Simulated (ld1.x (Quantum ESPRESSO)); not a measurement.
PBE ultrasoft dataset for Mg (Z = 12), scalar-relativistic all-electron reference.

The input file (ld1.x (Quantum ESPRESSO) 7.5):

```
&input
   title='Mg', zed=12., rel=1, dft='PBE', iswitch=3,
   config='[Ne] 3s1.75 3p0.25',
   nld=2, rlderiv=1.35, eminld=-8.0, emaxld=5.0, deld=0.04
 /
 &inputp
   pseudotype=3, tm=.true., lloc=-1, rcloc=1.10,
   nlcc=.true., new_core_ps=.true.,
   file_pseudopw='Mg.UPF', file_wfcaegen='ae.wfc', file_wfcncgen='nc.wfc', file_beta='beta', file_chi='chi', file_wfcusgen='us.wfc'
 /
4
2S  1  0   2.00   0.00  1.15  1.25  0.0
3S  2  0   1.75   0.00  1.15  1.25  0.0
2P  2  1   6.00   0.00  1.05  1.10  0.0
3P  3  1   0.25   0.00  1.05  1.10  0.0
 &test
   configts(1)='2s2 2p6 3s1.75 3p0.25'
 /
```

Command:

```bash
ld1.x < Mg.in > Mg.out
```

Resulting log (shortened: banner, matrices, multipoles, cross overlaps and the repeated all-electron block are left out):

```
Program LD1 v.7.5
     --------------------------- All-electron run ----------------------------

     Mg
     scalar relativistic calculation

     atomic number is 12.00
     dft =PBE   lsd =0 sic =0 latt =0  beta=0.20 tr2=1.0E-14
     Exchange-correlation= PBE
                           (   1   4   3   4   0   0   0)
     mesh =1129 r(mesh) = 100.99726 a.u. xmin = -7.00 dx = 0.01250
     1 Ry =  13.60569312 eV, c = 137.03599908

     n l     nl                  e(Ry)          e(Ha)          e(eV)
     1 0     1S 1( 2.00)       -92.6236       -46.3118     -1260.2087
     2 0     2S 1( 2.00)        -5.9088        -2.9544       -80.3927
     2 1     2P 1( 6.00)        -3.4661        -1.7330       -47.1583
     3 0     3S 1( 1.75)        -0.3655        -0.1827        -4.9728
     3 1     3P 1( 0.25)        -0.1131        -0.0566        -1.5391

     final scf error:  9.2E-16 reached in  25 iterations

     Etot =    -400.498082 Ry,    -200.249041 Ha,   -5449.053997 eV

     Ekin =     400.962121 Ry,     200.481060 Ha,    5455.367572 eV
     Encl =    -960.230833 Ry,    -480.115416 Ha,  -13064.606041 eV
     Eh   =     191.416375 Ry,      95.708187 Ha,    2604.352454 eV
     Exc  =     -32.645745 Ry,     -16.322872 Ha,    -444.167982 eV

     normalization and overlap integrals

     s(1S/1S) =  1.000000  <r> =   0.1306  <r2> =    0.0230  r(max) =   0.0854
     s(2S/2S) =  1.000000  <r> =   0.6971  <r2> =    0.5854  r(max) =   0.5434
     s(2P/2P) =  1.000000  <r> =   0.6892  <r2> =    0.6106  r(max) =   0.4796
     s(3S/3S) =  1.000000  <r> =   3.1239  <r2> =   11.4497  r(max) =   2.5284
     s(3P/3P) =  1.000000  <r> =   4.5322  <r2> =   24.8490  r(max) =   3.4559

     ------------------------ End of All-electron run ------------------------

     --------------------- Generating US pseudopotential ---------------------

      Generating local potential from pseudized AE potential:
      Matching radius rcloc =   1.1000

      Local pseudo, rcloc= 1.094 Estimated cut-off energy=    20.16 Ry

      Computing core charge for nlcc:

       r > 0.19 : true rho core
      Core charge pseudized with two Bessel functions
      Integrated core pseudo-charge :   1.58

      Wfc   2S  rcut= 1.150  Using Troullier-Martins method
      Wfc-us  2S rcutus= 1.240  Estimated cut-off energy=    34.45 Ry

      Wfc   3S  rcut= 1.150  Using Troullier-Martins method
      Wfc-us  3S rcutus= 1.240  Estimated cut-off energy=    72.14 Ry

      Wfc   2P  rcut= 1.041  Using Troullier-Martins method
      Wfc-us  2P rcutus= 1.094  Estimated cut-off energy=    67.77 Ry

      Wfc   3P  rcut= 1.041  Using Troullier-Martins method
      Wfc-us  3P rcutus= 1.094  Estimated cut-off energy=   122.54 Ry

     ------------------- End of pseudopotential generation -------------------

     Computing logarithmic derivative in   1.34496
     Computing logarithmic derivative in   1.34496
     Computing the partial wave expansion
     R is outside the sphere for l=    0 j= 0.00
     R is outside the sphere for l=    0 j= 0.00
     R is outside the sphere for l=    1 j= 0.00
     R is outside the sphere for l=    1 j= 0.00

     ---------------------- Testing the pseudopotential ----------------------

     Mg
     scalar relativistic calculation

     atomic number is 12.00   valence charge is 10.00
     dft =PBE   lsd =0 sic =0 latt =0  beta=0.20 tr2=1.0E-14
     mesh =1129 r(mesh) = 100.99726 xmin = -7.00 dx = 0.01250

     n l     nl             e AE (Ry)        e PS (Ry)    De AE-PS (Ry)
     1 0     2S   1( 2.00)       -5.90875       -5.88925       -0.01951  !
     2 1     2P   1( 6.00)       -3.46607       -3.44755       -0.01852  !
     2 0     3S   1( 1.75)       -0.36549       -0.34048       -0.02501  !
     3 1     3P   1( 0.25)       -0.11312       -0.10387       -0.00925  !

     eps = 9.9E-15  iter = 26

     Etot =    -400.498082 Ry,    -200.249041 Ha,   -5449.053997 eV
     Etotps =  -134.374376 Ry,     -67.187188 Ha,   -1828.256528 eV

     Ekin =      41.019349 Ry,      20.509675 Ha,     558.096678 eV
     Encl =    -247.473035 Ry,    -123.736518 Ha,   -3367.042171 eV
     Ehrt =      97.107171 Ry,      48.553586 Ha,    1321.210371 eV
     Ecxc =     -26.557390 Ry,     -13.278695 Ha,    -361.331703 eV
     (Ecc =      -8.944534 Ry,      -4.472267 Ha,    -121.696585 eV)
     Epseu=       1.529529 Ry,       0.764764 Ha,      20.810297 eV

     ---------------------- End of pseudopotential test ----------------------
```

A Bessel basis up to 400 Ry misses an occupied level by 0.91 Ry, so cutoffs and ghosts were not judged. Its overlap operator is not positive definite in a basis up to 400 Ry (lowest eigenvalue s -21.11), so the file is unfit for use: the generalised eigenproblem breaks down once the basis is large enough, and its test numbers describe a broken file. The potential misses its own reference levels by up to 0.3 eV.

Generation and configuration tests took about 1.4 s on one core of a shared server CPU.

Transferability test of the new file with ld1.x, input:

```
&input
   title='Mg', zed=12., rel=1, dft='PBE', iswitch=2,
   config='[Ne] 3s1.75 3p0.25'
 /
 &test
   file_pseudo='Mg.UPF', nconf=8,
   configts(1)='2s2 2p6 3s1.75 3p0.25',
   configts(2)='2s2 2p6 3s2 3p0',
   configts(3)='2s2 2p6 3s1 3p0',
   configts(4)='2s2 2p6 3s0 3p0',
   configts(5)='2s2 2p6 3s1 3p1',
   configts(6)='2s1 2p6 3s2 3p0',
   configts(7)='2s2 2p6 3s0 3p2',
   configts(8)='2s2 2p6 3s1.5 3p0'
 /
```

```bash
ld1.x < Mg.test.in > Mg.test.out
```

Pseudopotential blocks of its output, shortened (energy terms left out):

```
     ---------------------- Testing the pseudopotential ----------------------

     n l     nl             e AE (Ry)        e PS (Ry)    De AE-PS (Ry)
     1 0     2S   1( 2.00)       -5.90875       -5.88925       -0.01951  !
     2 1     2P   1( 6.00)       -3.46607       -3.44755       -0.01852  !
     2 0     3S   1( 1.75)       -0.36549       -0.34048       -0.02501  !
     3 1     3P   1( 0.25)       -0.11312       -0.10387       -0.00925  !

     eps = 9.9E-15  iter = 26

     Etot =    -400.498082 Ry,    -200.249041 Ha,   -5449.053997 eV
     Etotps =  -134.374376 Ry,     -67.187188 Ha,   -1828.256528 eV

     ---------------------- End of pseudopotential test ----------------------

          ---------------------- Testing the pseudopotential ----------------------

     n l     nl             e AE (Ry)        e PS (Ry)    De AE-PS (Ry)
     1 0     2S   1( 2.00)       -5.86852       -5.84737       -0.02115  !
     2 1     2P   1( 6.00)       -3.42605       -3.40574       -0.02031  !
     2 0     3S   1( 2.00)       -0.34584       -0.32011       -0.02573  !
     3 1     3P   1( 0.00)       -0.09776       -0.08870       -0.00905  !

     eps = 7.9E-15  iter = 29

     Etot =    -400.560618 Ry,    -200.280309 Ha,   -5449.904849 eV
     Etotps =  -134.432846 Ry,     -67.216423 Ha,   -1829.052055 eV
     dEtot_ae =      -0.062537 Ry
     dEtot_ps =      -0.058470 Ry,   Delta E=      -0.004066 Ry

     ---------------------- End of pseudopotential test ----------------------

          ---------------------- Testing the pseudopotential ----------------------

     n l     nl             e AE (Ry)        e PS (Ry)    De AE-PS (Ry)
     1 0     2S   1( 2.00)       -6.53511       -6.44578       -0.08933  !
     2 1     2P   1( 6.00)       -4.09209       -4.00391       -0.08818  !
     2 0     3S   1( 1.00)       -0.83627       -0.77852       -0.05775  !
     3 1     3P   1( 0.00)       -0.51801       -0.46619       -0.05182  !

     eps = 4.3E-15  iter = 19

     Etot =    -399.975562 Ry,    -199.987781 Ha,   -5441.944747 eV
     Etotps =  -133.889618 Ry,     -66.944809 Ha,   -1821.661049 eV
     dEtot_ae =       0.522520 Ry
     dEtot_ps =       0.484759 Ry,   Delta E=       0.037761 Ry

     ---------------------- End of pseudopotential test ----------------------

          ---------------------- Testing the pseudopotential ----------------------

     n l     nl             e AE (Ry)        e PS (Ry)    De AE-PS (Ry)
     1 0     2S   1( 2.00)       -7.34754       -7.36497        0.01744  !
     2 1     2P   1( 6.00)       -4.90276       -4.91771        0.01495  !
     2 0     3S   1( 0.00)       -1.34541       -1.43140        0.08599  !
     3 1     3P   1( 0.00)       -0.94730       -0.84578       -0.10152  !

     eps = 8.3E-15  iter = 14

     Etot =    -398.871176 Ry,    -199.435588 Ha,   -5426.918820 eV
     Etotps =  -132.832547 Ry,     -66.416274 Ha,   -1807.278872 eV
     dEtot_ae =       1.626905 Ry
     dEtot_ps =       1.541829 Ry,   Delta E=       0.085076 Ry

     ---------------------- End of pseudopotential test ----------------------

          ---------------------- Testing the pseudopotential ----------------------

     n l     nl             e AE (Ry)        e PS (Ry)    De AE-PS (Ry)
     1 0     2S   1( 2.00)       -6.02101       -6.01996       -0.00105
     2 1     2P   1( 6.00)       -3.57762       -3.57766        0.00005
     2 0     3S   1( 1.00)       -0.41683       -0.39725       -0.01958  !
     3 1     3P   1( 1.00)       -0.15220       -0.14290       -0.00930  !

     eps = 2.8E-15  iter = 20

     Etot =    -400.304013 Ry,    -200.152006 Ha,   -5446.413551 eV
     Etotps =  -134.190372 Ry,     -67.095186 Ha,   -1825.753020 eV
     dEtot_ae =       0.194069 Ry
     dEtot_ps =       0.184004 Ry,   Delta E=       0.010065 Ry

     ---------------------- End of pseudopotential test ----------------------
```

The test run then stopped with an error in normalize: “negative norm?”.
